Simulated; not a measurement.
Basis-set extrapolation for `N=CC(F)([SiH3])S` (PBE0-D4/def2-TZVP geometry, frozen core, the Gaussian-basis code of the program). Multiplicity 1, RHF reference.

```csv
,def2-TZVPP,def2-QZVPP
HF,-919.658616,-919.689093
MP2 correlation,-1.079634,-1.164158
CCSD(T) correlation,-1.179075,not run
```

Energies in hartree. Use E(X) = E(∞) + A·exp(−7.88·√X) for Hartree–Fock and E(X) = E(∞) + B·X^(−2.97) for correlation, with X = 3 and 4, and add CCSD(T) minus MP2 of the smaller set to the MP2 limit.

**Question.** What is the CCSD(T) energy at the basis-set limit?

**Answer.** HF limit: -919.689093 + (-0.030477) × 0.13774 = -919.69329. MP2 limit: -1.164158 + (-0.084524) × 0.74074 = -1.22677. Higher-order term: -1.179075 − (-1.079634) = -0.09944. Total: -921.01950 hartree, 4.95 eV below CCSD(T)/def2-TZVPP.

Wall times of runs on this molecule (12 atoms): PBE0-D4/def2-TZVPP single point, 4.3 s; PBE0-D4/def2-TZVP relaxation, 31 s. They ran on one NVIDIA H100 GPU, with 2 threads of AMD EPYC 7R13. The hosts and some GPUs were shared, and the program was a development build.
